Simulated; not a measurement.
Results of a calculation; reference values are marked as such.
Os2+, configuration [Kr] 4d10 4f14 5s1.75 5p6 5d6 6s0.25 (fractional occupations, a model configuration).

Level of theory: scalar-relativistic Kohn-Sham, BLYP, spin-polarised, spherical densities, finite nucleus; open shells are filled with parallel spins first (spin-orbit coupling, left out, can overturn this in heavy ions); Fermi nuclear charge, rms radius 5.4126 fm (a radial shooting solver on a logarithmic mesh with Libxc functionals).

Energy parts (hartree):
| part | energy |
|---|---|
| total | -17250.0237 |
| kinetic | 19111.9739 |
| electron-nucleus | -42693.2855 |
| Hartree | 6669.9428 |
| exchange-correlation | -338.6549 |

Orbitals (lengths in bohr, moments of r in powers of bohr; r(max) is where P^2 peaks):
orbital,occ.,eigenvalue (hartree),<r^2>,r(max)
1s up,1,-2714.765,0.0004335,0.01103
1s down,1,-2714.763,0.0004335,0.01103
2s up,1,-473.4121,0.006643,0.06340
2s down,1,-473.4023,0.006643,0.06340
2p up,3,-412.4466,0.005531,0.05219
2p down,3,-412.4385,0.005531,0.05219
3s up,1,-110.6912,0.04300,0.1788
3s down,1,-110.6871,0.04300,0.1788
3p up,3,-92.78259,0.04388,0.1774
3p down,3,-92.77810,0.04388,0.1774
3d up,5,-72.74021,0.03637,0.1444
3d down,5,-72.73302,0.03637,0.1444
4s up,1,-23.89690,0.2105,0.4048
4s down,1,-23.88636,0.2105,0.4048
4p up,3,-18.02049,0.2400,0.4250
4p down,3,-18.01030,0.2400,0.4251
4d up,5,-10.71694,0.2769,0.4345
4d down,5,-10.70485,0.2765,0.4345
4f up,7,-2.60351,0.3835,0.4054
4f down,7,-2.58384,0.3782,0.4053
5s up,1,-4.07358,1.136,0.9140
5s down,0.75,-3.99710,1.126,0.9105
5p up,3,-2.57909,1.538,1.031
5p down,3,-2.48712,1.527,1.026
5d up,5,-0.90897,3.245,1.339
5d down,1,-0.81263,3.425,1.337
6s up,0.25,-0.80373,7.432,2.292
6s down,0,-0.74753,7.954,2.346
6p up,0,-0.53055,11.73,2.852
6p down,0,-0.49781,12.72,2.962

The highest occupied level is 6s up at -21.871 eV. The spin density at the nucleus is 294.0 e/bohr^3 (1s 0.7, 2s -1.5, 3s 0.3, 4s 2.0, 5s 255.8, 6s 36.7). The electron density at the nucleus is 1.79e+06 e/bohr^3 (large components only). Spin moment in Bohr magnetons: 4.5.

The calculation behind this took 0.23 s on one thread (processor not recorded).
